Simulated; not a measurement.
`C[SiH]([SiH3])[SeH]` + `O[SiH2]C=S` → `C[SiH]([SiH3])C=S` + `O[SiH2][SeH]`  (redistribution)

Isolated molecules relaxed with PBE0-D4/def2-TZVP; ΔE leaves out vibrations. CBS: MP2 limit from def2 TZ/QZ plus the TZ coupled-cluster correction, frozen cores. DFT in def2-TZVPP. B3LYP here is the variant with VWN-RPA as its local correlation; programs differ in this. For Se outer-core shells are correlated without core-valence functions, which leaves a few kJ/mol of doubt a bond. Scalar relativity is left out up to krypton. One conformer a species, not always the lowest.

`C[SiH]([SiH3])[SeH]`:

```xyz
12

C    -1.261    1.370   -0.313
Si    0.045    0.073   -0.655
Si    0.264   -1.473    1.085
Se    2.024    1.216   -0.861
H    -1.304    2.098   -1.126
H    -2.243    0.899   -0.223
H    -1.048    1.900    0.617
H    -0.263   -0.636   -1.929
H    -0.952   -2.324    1.221
H     0.487   -0.753    2.367
H     1.431   -2.359    0.823
H     2.820   -0.010   -1.005
```

`O[SiH2]C=S`:

Cartesian coordinates in Å:
```
O 0.176 -0.018 1.715
Si -0.376 -0.643 0.311
C 0.196 0.492 -1.083
S 1.069 1.807 -0.747
H 0.679 0.797 1.579
H -1.860 -0.708 0.285
H 0.171 -2.003 0.064
H -0.054 0.276 -2.125
```

`C[SiH]([SiH3])C=S`:

Z-matrix (Å, degrees):
```
C
Si 1 1.865
H 1 1.092 2 110.4
H 1 1.092 2 110.6 3 120.3
H 1 1.091 2 110.4 3 -119.3
Si 2 2.348 1 112.6 3 179.2
C 2 1.881 1 111.4 3 60.9
H 2 1.493 1 111.8 3 -59.0
H 6 1.488 2 109.7 1 -56.6
H 6 1.488 2 110.4 1 -176.4
H 6 1.489 2 110.6 1 63.3
S 7 1.614 2 123.9 1 16.5
H 7 1.095 2 117.6 1 -165.9
```

`O[SiH2][SeH]`:

```xyz
7

O    -0.342    1.386   -0.789
Si    0.464    0.303    0.145
Se   -0.912   -1.140    1.254
H    -1.047    1.055   -1.349
H     1.397   -0.529   -0.654
H     1.176    1.112    1.155
H    -0.736   -2.187    0.240
```

```
             level  ΔE (kJ/mol)  difference from CCSD(T)/CBS
            PBE-D4          1.5                         -2.2
         r2SCAN-D4          1.6                         -2.1
           PBE0-D4          2.9                         -0.8
          B3LYP-D4          2.0                         -1.7
           ωB97X-V          3.3                         -0.4
           ωB97M-V          3.0                         -0.7
            B2PLYP          1.9                         -1.8
               PBE          1.2                         -2.5
            r2SCAN          1.8                         -1.9
              PBE0          2.7                         -1.0
             B3LYP          1.1                         -2.6
     HF/def2-TZVPP          3.3                         -0.4
    MP2/def2-TZVPP          2.7                         -1.0
SCS-MP2/def2-TZVPP          2.6                         -1.1
   CCSD/def2-TZVPP          3.2                         -0.5
CCSD(T)/def2-TZVPP          3.1                         -0.6
     HF/def2-QZVPP          3.1                         -0.6
    MP2/def2-QZVPP          2.9                         -0.8
SCS-MP2/def2-QZVPP          2.9                         -0.8
      HF/CBS(def2)          3.1                         -0.6
     MP2/CBS(def2)          3.3                         -0.4
    CCSD/CBS(def2)          3.8                          0.1
       CCSD(T)/CBS          3.7                            0
```

Largest T1 diagnostic among the species: 0.015.

CCSD(T)/CBS has its own doubt, a few kJ/mol and more with outer-core shells, so smaller differences from it don't rank the levels.

Wall-clock times of runs on species here (7 to 13 atoms): PBE-D4/def2-TZVPP single point (4 runs), 2.6 to 3.7 s each; r2SCAN-D4/def2-TZVPP single point (4 runs), 5.5 to 7.5 s each; wB97X-V/def2-TZVPP single point (4 runs), 8 to 12 s each; wB97M-V/def2-TZVPP single point (4 runs), 11 to 17 s each; PBE0-D4/def2-TZVP relaxation (4 runs), 23 to 46 s each; CCSD(T)/def2-TZVPP single point (4 runs), 59 s to 5.2 min each. They ran on 2 to 4 threads of Arm Neoverse V1 or Arm Neoverse V2. The hosts were shared, and the program was a development build.
